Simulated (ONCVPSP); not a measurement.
**Building the ONCV potential for Pt (BLYP, scalar-relativistic).**

The input file (ONCVPSP 4.0.1):

```
# ATOM AND REFERENCE CONFIGURATION
# atsym  z   nc   nv     iexc    psfile
  Pt 78.00   10    5  -106131      upf
#
#   n    l    f
    1    0    2.00
    2    0    2.00
    2    1    6.00
    3    0    2.00
    3    1    6.00
    3    2   10.00
    4    0    2.00
    4    1    6.00
    4    2   10.00
    4    3   14.00
    5    0    2.00
    5    1    6.00
    5    2    9.00
    6    0    0.75
    6    1    0.25
#
# PSEUDOPOTENTIAL AND OPTIMIZATION
# lmax
    2
#
#   l,   rc,      ep,       ncon, nbas, qcut
    0    1.50    0.00    4    9    9.60
    1    1.80    0.00    4    9    7.20
    2    1.80    0.00    4    8    7.10
#
# LOCAL POTENTIAL
# lloc, lpopt,  rc(5),   dvloc0
    4    2    1.20    0.00
#
# VANDERBILT-KLEINMAN-BYLANDER PROJECTORs
# l, nproj, debl
    0    2    2.90
    1    2    3.60
    2    2    0.70
#
# MODEL CORE CHARGE
# icmod, fcfact, rcfact
    3    4.25    1.05
#
# LOG DERIVATIVE ANALYSIS
# epsh1, epsh2, depsh
   -5.00    5.00    0.04
#
# OUTPUT GRID
# rlmax, drl
    6.00    0.01
#
# TEST CONFIGURATIONS
# ncnf
    4
# nvcnf
#   n    l    f
    5
    5    0    2.00
    5    1    6.00
    5    2    9.00
    6    0    1.00
    6    1    0.00
#
    5
    5    0    2.00
    5    1    6.00
    5    2    9.00
    6    0    0.00
    6    1    0.00
#
    5
    5    0    2.00
    5    1    6.00
    5    2    8.00
    6    0    0.00
    6    1    0.00
#
    5
    5    0    2.00
    5    1    6.00
    5    2    7.00
    6    0    0.00
    6    1    0.00
#
```

Command:

```bash
oncvpsp.x < Pt.dat > Pt.out
```

Resulting log (shortened: citation, most of the input echo, consistency checks and plot data are left out):

```
ONCVPSP  (Optimized Norm-Conservinng Vanderbilt PSeudopotential)
scalar-relativistic version 4.0.1

#   n    l    f        energy (Ha)
    1    0    2.00    -2.8828912E+03
    2    0    2.00    -5.0645965E+02
    2    1    6.00    -4.3887525E+02
    3    0    2.00    -1.1896937E+02
    3    1    6.00    -9.9293410E+01
    3    2   10.00    -7.7972197E+01
    4    0    2.00    -2.5569370E+01
    4    1    6.00    -1.9118221E+01
    4    2   10.00    -1.1289676E+01
    4    3   14.00    -2.5914662E+00
    5    0    2.00    -3.7614887E+00
    5    1    6.00    -2.0759772E+00
    5    2    9.00    -2.4146991E-01
    6    0    0.75    -2.2331007E-01
    6    1    0.25    -4.3192628E-02

Reference configufation results
  iterations    39
  all-electron total energy (Ha)   -1.84144719D+04

Begin loop to  construct optimized pseudo wave functions
and semi-local pseudopoentials for all angular momenta

Calculating optimized projector #   1

 for l=   0

    Fraction of norm inside rc  0.946694
    Optimizing pswf for qcut=   9.59 a_B^-1,  ecut=  45.97 Ha
    Residual kinetic energy error=  1.37D-07 Ha

    Energy error per electron        Cutoff
         Ha          eV             Ha
         0.01000     0.27211       24.53
         0.00100     0.02721       30.71
         0.00010     0.00272       35.80
         0.00001     0.00027       39.75

Calculating optimized projector #   2

 for l=   0

    Fraction of norm inside rc  0.054913
    Optimizing pswf for qcut=   9.59 a_B^-1,  ecut=  45.97 Ha
    Residual kinetic energy error=  1.38D-07 Ha

    Energy error per electron        Cutoff
         Ha          eV             Ha
         0.01000     0.27211       19.89
         0.00100     0.02721       27.90
         0.00010     0.00272       34.01
         0.00001     0.00027       38.87

Calculating optimized projector #   1

 for l=   1

    Fraction of norm inside rc  0.950725
    Optimizing pswf for qcut=   7.20 a_B^-1,  ecut=  25.93 Ha
    Residual kinetic energy error=  3.10D-07 Ha

    Energy error per electron        Cutoff
         Ha          eV             Ha
         0.01000     0.27211       11.87
         0.00100     0.02721       15.06
         0.00010     0.00272       17.64
         0.00001     0.00027       19.68

Calculating optimized projector #   2

 for l=   1

    Fraction of norm inside rc  0.020996
    Optimizing pswf for qcut=   7.20 a_B^-1,  ecut=  25.93 Ha
    Residual kinetic energy error=  5.44D-07 Ha

    Energy error per electron        Cutoff
         Ha          eV             Ha
         0.01000     0.27211        7.13
         0.00100     0.02721       10.77
         0.00010     0.00272       13.59
         0.00001     0.00027       16.26

   Wellstate for l =  2  n =  6
     eigenvalue =   0.4585
     asymptotic potential =   0.9585
     half-point radius =  5.1870

Calculating optimized projector #   1

 for l=   2

    Fraction of norm inside rc  0.646107
    Optimizing pswf for qcut=   7.11 a_B^-1,  ecut=  25.27 Ha
    Residual kinetic energy error=  8.69D-06 Ha

    Energy error per electron        Cutoff
         Ha          eV             Ha
         0.01000     0.27211       14.70
         0.00100     0.02721       18.84
         0.00010     0.00272       22.03
         0.00001     0.00027       25.96

Calculating optimized projector #   2

 for l=   2

    Fraction of norm inside rc  0.104796
    Optimizing pswf for qcut=   7.11 a_B^-1,  ecut=  25.27 Ha
    Residual kinetic energy error=  2.95D-06 Ha

    Energy error per electron        Cutoff
         Ha          eV             Ha
         0.01000     0.27211       12.41
         0.00100     0.02721       16.99
         0.00010     0.00272       20.83
         0.00001     0.00027       23.74

Construct Vanderbilt / Kleinmman-Bylander projectors

B matrix Hermiticity error, ll=   0
   1   2    5.8528E-04

  Orthonormal projector coefficients  9.6650E+00 -3.7015E-01

B matrix Hermiticity error, ll=   1
   1   2    1.5162E-04

  Orthonormal projector coefficients  3.2901E+00  8.5813E-01

B matrix Hermiticity error, ll=   2
   1   2    6.9893E-05

  Orthonormal projector coefficients  1.4081E+00  4.1055E-01

Model core correction analysis
  based on d2Exc/dn_idn_j

d2excae - all-electron derivatives

   -2.778590D-02   -2.404058D-02   -1.177003D-02   -1.652572D-03
   -5.224250D-04
   -2.404061D-02   -2.357226D-02   -1.459648D-02   -2.500890D-03
   -6.300923D-04
   -1.177006D-02   -1.459650D-02   -1.604118D-02   -9.779282D-03
   -3.867850D-03
   -1.652549D-03   -2.500769D-03   -9.778478D-03   -2.085399D-02
   -1.514239D-02
   -5.224303D-04   -6.300767D-04   -3.864375D-03   -1.510531D-02
   -2.801187D-02

d2excps - pseudofunction derivatives with no core correction

   -4.331803D-02   -3.503748D-02   -1.474527D-02   -2.892356D-03
   -8.569076D-04
   -3.503844D-02   -3.055303D-02   -1.642121D-02   -3.438868D-03
   -8.588397D-04
   -1.474557D-02   -1.642131D-02   -1.723284D-02   -9.974812D-03
   -3.910927D-03
   -2.892531D-03   -3.438805D-03   -9.974009D-03   -2.101579D-02
   -1.518311D-02
   -8.569701D-04   -8.588413D-04   -3.907452D-03   -1.514603D-02
   -2.802378D-02

rms 2nd derivative error    4.745188E-03

rmatch, rhocmatch    0.8164   17.7972

Teter function model core charge with specified parameters

d2excps - pseudofunction derivatives with core correction

   -3.681584D-02   -3.051610D-02   -1.431884D-02   -2.258574D-03
   -6.916875D-04
   -3.051647D-02   -2.741647D-02   -1.612518D-02   -3.002453D-03
   -7.445794D-04
   -1.431904D-02   -1.612526D-02   -1.717901D-02   -9.939289D-03
   -3.901115D-03
   -2.258601D-03   -3.002345D-03   -9.938486D-03   -2.095165D-02
   -1.516687D-02
   -6.917109D-04   -7.445693D-04   -3.897640D-03   -1.512979D-02
   -2.801956D-02

rms 2nd derivative error    2.832204E-03

Pseudoatom total energy -120.723469

Diagnostic tests using Vanderbilt-Kleinman-Bylander pseudopotentials
  1 or more projectors used as specified by nproj input data

   l    rcore       rmatch      e in        delta e   norm test  slope test

   0   1.5028013   1.5484296  -3.7614887  -0.0000676   1.0005343   1.0005076
   0   1.5028013   1.5484296  -0.2233101  -0.0000042   0.9999733   1.0000327

   1   1.8090016   1.8639268  -2.0759772   0.0000026   1.0001999   1.0001974
   1   1.8090016   1.8639268  -0.0431926   0.0000018   1.0000471   1.0000381

   2   1.8090016   1.8639268  -0.2414699   0.0000021   1.0000981   1.0001159
   2   1.8090016   1.8639268   0.4585301   0.0000085   1.0002321   1.0002321

 Testing for bound ghosts
   n   l    E NL Schr. Eq   E Basis Diag.   E Cutoff

   1   0       -3.761556       -3.761556    155.40
   2   0       -0.223314       -0.150638    155.40

   2   1       -2.075975       -2.075974    121.42
   3   1       -0.043191        0.061259    121.42

   3   2       -0.241468       -0.239272    105.27

 Testing for highly-localized positive-energy ghosts
       l    <radius>/rc     E Basis Diag.   E Cutoff

Test configuration 0

   n   l     f        eae           eps        diff
   1   0  2.0000-2882.89124339
   2   0  2.0000 -506.45965295
   2   1  6.0000 -438.87524857
   3   0  2.0000 -118.96937054
   3   1  6.0000  -99.29341018
   3   2 10.0000  -77.97219678
   4   0  2.0000  -25.56936979
   4   1  6.0000  -19.11822134
   4   2 10.0000  -11.28967640
   4   3 14.0000   -2.59146615
   5   0  2.0000   -3.76148872   -3.76155635   -6.76D-05
   5   1  6.0000   -2.07597723   -2.07597463    2.60D-06
   5   2  9.0000   -0.24146991   -0.24146785    2.07D-06
   6   0  0.7500   -0.22331007   -0.22331429   -4.23D-06
   6   1  0.2500   -0.04319263   -0.04319079    1.84D-06

    Total energies and differences
      AE_ref= -1.84144719D+04  AE_tst= -1.84144719D+04  dif=  0.00D+00
      PS_ref= -1.20723469D+02  PS_tst= -1.20723469D+02  dif= -4.26D-13
      PSP excitation error=  4.26D-13

Test configuration 1

   n   l     f        eae           eps        diff
   1   0  2.0000-2882.87085513
   2   0  2.0000 -506.43967361
   2   1  6.0000 -438.85526840
   3   0  2.0000 -118.94926006
   3   1  6.0000  -99.27330005
   3   2 10.0000  -77.95212534
   4   0  2.0000  -25.54917886
   4   1  6.0000  -19.09803330
   4   2 10.0000  -11.26950428
   4   3 14.0000   -2.57128164
   5   0  2.0000   -3.74108165   -3.74109278   -1.11D-05
   5   1  6.0000   -2.05534035   -2.05532183    1.85D-05
   5   2  9.0000   -0.22162602   -0.22162767   -1.66D-06
   6   0  1.0000   -0.20792022   -0.20792679   -6.58D-06

    Total energies and differences
      AE_ref= -1.84144719D+04  AE_tst= -1.84145163D+04  dif= -4.44D-02
      PS_ref= -1.20723469D+02  PS_tst= -1.20767881D+02  dif= -4.44D-02
      PSP excitation error=  1.84D-05

Test configuration 2

   n   l     f        eae           eps        diff
   1   0  2.0000-2883.17533519
   2   0  2.0000 -506.74142332
   2   1  6.0000 -439.15707778
   3   0  2.0000 -119.25163862
   3   1  6.0000  -99.57568377
   3   2 10.0000  -78.25426822
   4   0  2.0000  -25.85198017
   4   1  6.0000  -19.40082181
   4   2 10.0000  -11.57219838
   4   3 14.0000   -2.87404167
   5   0  2.0000   -4.04513062   -4.04561395   -4.83D-04
   5   1  6.0000   -2.36094435   -2.36112490   -1.81D-04
   5   2  9.0000   -0.52288229   -0.52285433    2.80D-05

    Total energies and differences
      AE_ref= -1.84144719D+04  AE_tst= -1.84141767D+04  dif=  2.95D-01
      PS_ref= -1.20723469D+02  PS_tst= -1.20428155D+02  dif=  2.95D-01
      PSP excitation error= -1.15D-04

Test configuration 3

psatom: WARNING lschvkbb convergence error n,l,iter=   3   1   3
ea(ii),et,emin,emax -4.319079E-02 -4.750986E-02 -4.750986E-02 -4.750986E-02
run_config: WARNING for fully non-local PS atom, stg. 1
 WARNING no output for configuration 4

Test configuration 4

psatom: WARNING lschvkbb convergence error n,l,iter=   3   1   3
ea(ii),et,emin,emax -4.319079E-02 -4.750986E-02 -4.750986E-02 -4.750986E-02
run_config: WARNING for fully non-local PS atom, stg. 1
 WARNING no output for configuration 5
```

The run took about 4.6 s on one core of a shared server CPU.
